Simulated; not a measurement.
Consider the formal exchange of groups at a B–N bond: `BN1C[SiH2]1` + `CCO` → `BCO` + `CN1C[SiH2]1`.

Gas-phase electronic energies from the program, PBE0-D4/def2-TZVP geometries. CCSD(T)/CBS is the MP2 limit (def2-TZVPP, def2-QZVPP) plus CCSD(T) − MP2 in def2-TZVPP, frozen cores. DFT in def2-TZVPP. B3LYP here is the variant with VWN-RPA as its local correlation; programs differ in this. Each species was taken in one conformer, which may not be the lowest. Close contacts that the SMILES don't draw, and that count in the energies: O···B 1.68 Å in `BCO`.

| level | ΔE (kJ/mol) |
| --- | --- |
| B3LYP | 186.9 |
| LC-ωPBE | 173.8 |

(1) What does CCSD(T)/CBS give? (Best estimate.)

Largest T1 diagnostic among the species: 0.014.

## Answers

(1) The calculation gave: +180.9 kJ/mol. The listed levels differ from it by 6.0, -7.1 kJ/mol.

From PBE to PBE0 (25 % exact exchange), in def2-TZVPP and without D4, ΔE moves by +6.8 kJ/mol. In def2-TZVPP, CCSD(T) changes the Hartree–Fock value by −32.8 kJ/mol (the triples alone add −5.0 kJ/mol) and MP2 changes it by −33.7 kJ/mol.

CCSD(T)/CBS has its own doubt, a few kJ/mol and more with outer-core shells, so smaller differences from it don't rank the levels.

Wall times of runs on species here (8 to 11 atoms): PBE0-D4/def2-TZVPP single point (4 runs), 1.6 to 3.1 s each; PBE0-D4/def2-TZVP vibrational analysis (4 runs), 49 s to 2.8 min each. They ran on 2 threads of various AMD EPYC, Arm Neoverse and Intel Xeon processors (where recorded). Some hosts were shared with other jobs. The program was a development build.
